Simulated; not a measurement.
The numbers below are computed, except where a source is named.
Sc8+, configuration [Ne] 3s2 3p1.

Code: a radial shooting solver on a logarithmic mesh with Libxc functionals. Model: Dirac Kohn-Sham, PBE, spin-unpolarised, spherical densities, point nucleus; open shells fill j = l - 1/2 first.

Energy parts (eV):
part                      energy
total                 -20175.006
kinetic                20364.621
electron-nucleus      -45755.888
Hartree                 6146.283
exchange-correlation    -930.021

Orbitals (lengths in bohr, moments of r in powers of bohr; r(max) is where P^2 peaks; r(90%) holds 90 % of the orbital's charge):
| orbital | occ. | eigenvalue (eV) | r(90%) | r(max) | small-component weight |
|---|---|---|---|---|---|
| 1s1/2 | 2 | -4571.320 | 0.130 | 0.04780 | 5.65e-03 |
| 2s1/2 | 2 | -639.4217 | 0.530 | 0.2826 | 9.79e-04 |
| 2p1/2 | 2 | -557.7596 | 0.498 | 0.2297 | 9.58e-04 |
| 2p3/2 | 4 | -553.0289 | 0.502 | 0.2317 | 9.49e-04 |
| 3s1/2 | 2 | -191.5237 | 1.38 | 0.8645 | 2.61e-04 |
| 3p1/2 | 1 | -168.5449 | 1.43 | 0.8694 | 2.42e-04 |
| 3p3/2 | 0 | -167.7616 | 1.44 | 0.8738 | 2.41e-04 |

The highest occupied level is 3p1/2 at -168.54 eV. Summed over all electrons, <r^2> = 4.075 bohr^2, which gives a Langevin (diamagnetic) susceptibility term of -3.23 x 10^-6 cm^3/mol.

The run behind this took 0.05 s of wall time on one thread (processor not recorded).
